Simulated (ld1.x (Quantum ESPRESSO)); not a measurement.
Results of a calculation; reference values are marked as such.
# Pseudopotentials across the periodic table

Generated with ld1.x 7.5 (TM, RRKJ, ultrasoft, PAW), atompaw 4.2 or ONCVPSP 4.0.1. The cutoff is in Ry: for ld1.x and atompaw files where the sum of valence levels is converged to 10 mRy in a Bessel basis, for ONCV files where the hardest occupied wave has 1 mHa per electron of residual kinetic energy. The error is the largest all-electron minus pseudo excitation energy over each file’s own test configurations (ionisations up to +4, promotions, holes and added fractions of an electron), all of which were solved. The labels leave out finer settings (local radius, basis sizes, second energies), which also bear on the numbers. Spin-polarised tests are not counted. The rows are a selection from randomly drawn settings: files with unsolved tests, undetermined cutoffs or missed reference levels are left out.

A true bound ghost makes a file unfit for plane-wave use even where its test errors are small: the radial tests pick states by their node count and pass the ghost by.

```csv
element,potential,cutoff (Ry),largest error (meV),bound ghosts
Si,"TM semilocal, LDA (PZ), scalar-relativistic, rc 1.80/2.35 (sp), local s, core correction no, reference 3s2 3p2",15,+228,none
Ca,"PAW, PBE, scalar-relativistic, rc 1.90/1.90/3.25 (spd), local smoothed, core correction yes, reference 3s2 3p6 3d0 4s2 4p0",21,-7.2,none
Mo,"PAW, PBE, scalar-relativistic, rc 2.10/1.80/1.55 (spd), local smoothed, core correction yes, reference 4s2 4p6 4d5 5s1 5p0",40,-19,none
Po,"TM, PBE, scalar-relativistic, rc 2.00/2.05/1.75 (spd), local p, core correction no, reference 6s2 6p2",30,+133,d
```

Fill in the row for Pt: ultrasoft, LDA (PZ), scalar-relativistic, rc 1.65/1.85/2.40 (spd), local smoothed, core correction yes, reference 5s2 5p6 5d9 6s1 6p0.

cutoff 35 Ry, largest error +155 meV, bound ghosts: none.

Fill in the row for Al: TM, LDA (PZ), scalar-relativistic, rc 1.45/2.10/1.55 (spd), local s, core correction yes, reference 3s2 3p0.5.

cutoff 35 Ry, largest error -19 meV, bound ghosts: none.

Timing: 6 timed runs behind this needed 1.1 to 3.3 s of wall time each (median 2.2 s), on one thread (processor not recorded).
